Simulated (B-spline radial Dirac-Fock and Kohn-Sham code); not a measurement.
## How the binding energies of Es⁶⁶⁺ add up

System: the Es⁶⁶⁺ ion in the configuration [Ar] 3d10 4s2 4p3; nuclear rms radius 5.8505 fm (A = 252).

Calculated with a radial B-spline solver, using Dirac-Fock energy differences between relaxed states, corrected for Breit and QED terms. Correlation energy is missing from these numbers. Energies are counted from the vacuum level. Subshells whose hole state is unreliable or did not converge are left out.

All terms are in eV, carry their sign (relaxation lowers the binding energy) and add up to the binding energy; ⟨r⟩ is the mean radius of the orbital in the initial state.

| subshell | −ε (Koopmans) | relaxation | Breit | self-energy | vacuum polarisation | binding energy | ⟨r⟩ (bohr) |
| --- | --- | --- | --- | --- | --- | --- | --- |
| 1s | 143724.5 | -66.34 | -623.25 | -463.61 | 129.69 | 142701.0 | 0.012 |
| 2s | 31200.0 | -24.53 | -82.15 | -80.29 | 21.94 | 31035.0 | 0.050 |
| 2p3/2 | 24719.8 | -23.48 | -67.90 | -7.64 | -0.61 | 24620.1 | 0.051 |
| 3s | 11052.5 | -4.95 | -18.79 | -19.59 | 5.39 | 11014.5 | 0.129 |
| 3p3/2 | 9276.0 | -4.38 | -14.90 | -2.29 | -0.19 | 9254.2 | 0.139 |
| 3d3/2 | 8679.5 | -6.16 | -13.62 | 1.03 | -0.22 | 8660.5 | 0.119 |
| 3d5/2 | 8411.6 | -5.47 | -9.40 | 0.38 | -0.20 | ? | 0.125 |
| 4s | 5362.2 | -0.58 | -6.49 | -6.66 | 1.84 | 5350.3 | 0.258 |
| 4p | 4871.9 | -0.55 | -6.65 | -0.90 | 0.07 | 4863.8 | 0.278 |

Q: Which binding energy belongs in the row of 3d5/2?

A: 8396.9 eV, the sum of the terms in that row (to rounding).

For the deepest level, K (1s), the Breit terms make up -0.437 % of the binding energy, QED -0.234 % and orbital relaxation -0.046 %.

Spin-orbit splittings: 3d 263.7 eV.

Going to the tabulated ground configuration of the next ion removes an electron from N2,3 (4p), computed at 4863.8 eV. NIST lists 4700 ± 40 eV as the ionisation energy of this species (theoretical), -163.82 eV from the computed value. Where a p, d or f shell is open in either ion the computed value averages over both j values and all terms, while the table refers to the lowest levels; that difference holds spin-orbit splitting (largest in heavy or highly charged ions), term energies where several electrons share open shells, and correlation, and it can reach 10 % or more.
